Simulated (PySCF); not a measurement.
HCl3OTi, triplet, geometry from GFN2-xTB (such geometries of metal compounds can be far from the true shape) (an excited state: Ti(IV) is d0, so the ground state is a closed-shell singlet, and in this triplet an electron has moved from chlorine to titanium).

Here is a job for PySCF.
```python
from pyscf import gto, scf

mol = gto.Mole()
mol.atom = '''
    Ti   -0.549749    0.097962   -0.121870
    Cl    1.418425    1.262501   -0.232093
    Cl    0.691495   -0.353109    1.748386
    Cl   -0.311457   -1.580848   -1.403924
    O    -1.956922    0.983892    0.084344
    H    -2.824019    1.388478    0.096126
'''
mol.basis = '6-31g'
mol.charge = 0
mol.spin = 2
mol.verbose = 4
mol.build()

mf = scf.UHF(mol)
mf.kernel()
mf.analyze()
```

Task: What is the computed total energy (HF/6-31G (PySCF))?

Result: -2302.335076 Ha

Task: What <S^2> does HF/6-31G give?

Result: 2.014

Task: Give the dipole moment at the level HF/6-31G.

Result: 4.51 D

Task: Estimate the number of basis functions that HF/6-31G returns for this input.

Result: 77

Task: Predict the HOMO energy from HF/6-31G.

Result: -12.17 eV

Task: What is the computed nuclear repulsion energy (HF/6-31G)?

Result: 544.5884 Eh

These values belong to the state on which the SCF converged, which isn't shown to be the lowest.
